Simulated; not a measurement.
`C#[C][Ga]([NH2])[SiH3]`. The species carries charge 0 and has multiplicity 1.

```tsv
atom	x (Å)	y (Å)	z (Å)
C1	-0.085	2.776	-1.402
C2	-0.152	1.758	-0.753
Ga3	-0.203	0.101	0.215
N4	-1.287	0.117	1.665
Si5	1.042	-1.849	-0.392
H6	-0.030	3.677	-1.970
H7	-1.425	-0.670	2.275
H8	-1.822	0.920	1.949
H9	2.504	-1.572	-0.338
H10	0.706	-2.274	-1.778
H11	0.751	-2.983	0.527
```

(1) List the harmonic frequencies (cm⁻¹, unscaled) at PBE0-D4/def2-TZVP. (Estimate.)

(2) Is this a minimum?

(3) Give the ideal-gas thermochemistry at 298.15 K and 1 bar (rigid rotor, harmonic oscillator; point group Cs, symmetry number 1).

(4) And at 400, 500, 600, 800 and 1000 K?

(5) Rotational constants (cm⁻¹)?

Results:

(1) Computed: 52, 71, 106, 127, 221, 288, 303, 334, 441, 489, 490, 492, 708, 713, 726, 731, 867, 938, 939, 1560, 2133, 2209, 2220, 2221, 3460, 3614, 3724.

(2) Yes, all 27 modes are real.

(3) Zero-point energy 180.5 kJ/mol; H(298) − E = 207.0 kJ/mol; entropy 395.7 J/(mol·K), of which translation 170.7, rotation 117.6, vibration 107.5; G(298) − E = 89.1 kJ/mol. Modes under 100 cm⁻¹ are hindered rotations or soft bends, so the harmonic entropy is rough.

(4) 
```tsv
T (K)	H − E (kJ/mol)	S (J/mol/K)	G − E (kJ/mol)
400	221.9	438.5	46.5
500	238.1	474.6	0.8
600	255.5	506.3	-48.3
800	293.1	560.3	-155.1
1000	333.6	605.3	-271.8
```

(5) 0.1248, 0.05846, 0.04037.

Wall times of runs on this molecule (11 atoms): PBE0-D4/def2-TZVP relaxation, 24 s; PBE0-D4/def2-TZVP vibrational analysis, 51 s. They ran on one NVIDIA H100 GPU, with 2 threads of AMD EPYC 7R13. The hosts and some GPUs were shared with other jobs. The program was a development build.
